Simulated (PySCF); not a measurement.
B2(mu-H)2(H)4 (B2H6), SMILES B.B (of the two monomers; the molecule is their bridged dimer), neutral, multiplicity 1. Atoms are numbered in the order given.

```xyz
8

B      0.0000     0.0000     0.8777
B      0.0000     0.0000    -0.8777
H      0.9862     0.0000     0.0000
H      0.0000     1.0455     1.4604
H      0.0000    -1.0455     1.4604
H     -0.9862     0.0000     0.0000
H      0.0000     1.0455    -1.4604
H      0.0000    -1.0455    -1.4604
```
Charge 0, spin multiplicity 1.

Geometry optimised at PBE-D3(BJ)/def2-TZVP. The isomer is the one that the SMILES or the coordinates give; other isomers of the formula were not compared.

All values below come from PBE-D3(BJ)/def2-TZVP in PySCF.

Frequencies are harmonic and unscaled.

Question: List the normal modes with their intensities. (An estimate is asked for; the answer gives what the named calculation found.)

Answer: 
```json
[
 {"mode": "1", "ν (cm⁻¹)": "304", "IR (km/mol)": "18.1", "moving atoms (share of kinetic energy)": "H 100 %"},
 {"mode": "2", "ν (cm⁻¹)": "802", "IR (km/mol)": "0.0", "moving atoms (share of kinetic energy)": "B 85 %, H 15 %"},
 {"mode": "3", "ν (cm⁻¹)": "827", "IR (km/mol)": "0.0", "moving atoms (share of kinetic energy)": "H 100 %"},
 {"mode": "4", "ν (cm⁻¹)": "868", "IR (km/mol)": "0.0", "moving atoms (share of kinetic energy)": "H 90 %, B 10 %"},
 {"mode": "5", "ν (cm⁻¹)": "879", "IR (km/mol)": "0.0", "moving atoms (share of kinetic energy)": "H 65 %, B 35 %"},
 {"mode": "6", "ν (cm⁻¹)": "907", "IR (km/mol)": "0.0", "moving atoms (share of kinetic energy)": "H 68 %, B 32 %"},
 {"mode": "7", "ν (cm⁻¹)": "937", "IR (km/mol)": "0.0", "moving atoms (share of kinetic energy)": "H 100 %"},
 {"mode": "8", "ν (cm⁻¹)": "952", "IR (km/mol)": "19.1", "moving atoms (share of kinetic energy)": "H 89 %, B 11 %"},
 {"mode": "9", "ν (cm⁻¹)": "1146", "IR (km/mol)": "57.3", "moving atoms (share of kinetic energy)": "H 89 %, B 11 %"},
 {"mode": "10", "ν (cm⁻¹)": "1151", "IR (km/mol)": "0.0", "moving atoms (share of kinetic energy)": "H 91 %, B 9 %"},
 {"mode": "11", "ν (cm⁻¹)": "1675", "IR (km/mol)": "344.8", "moving atoms (share of kinetic energy)": "H 94 %"},
 {"mode": "12", "ν (cm⁻¹)": "1848", "IR (km/mol)": "0.0", "moving atoms (share of kinetic energy)": "H 96 %"},
 {"mode": "13", "ν (cm⁻¹)": "2001", "IR (km/mol)": "1.8", "moving atoms (share of kinetic energy)": "H 89 %, B 11 %"},
 {"mode": "14", "ν (cm⁻¹)": "2144", "IR (km/mol)": "0.0", "moving atoms (share of kinetic energy)": "H 99 %"},
 {"mode": "15", "ν (cm⁻¹)": "2549", "IR (km/mol)": "132.3", "moving atoms (share of kinetic energy)": "H 96 %"},
 {"mode": "16", "ν (cm⁻¹)": "2561", "IR (km/mol)": "0.0", "moving atoms (share of kinetic energy)": "H 95 %"},
 {"mode": "17", "ν (cm⁻¹)": "2640", "IR (km/mol)": "0.0", "moving atoms (share of kinetic energy)": "H 88 %, B 12 %"},
 {"mode": "18", "ν (cm⁻¹)": "2655", "IR (km/mol)": "148.4", "moving atoms (share of kinetic energy)": "H 88 %, B 12 %"}
]
```
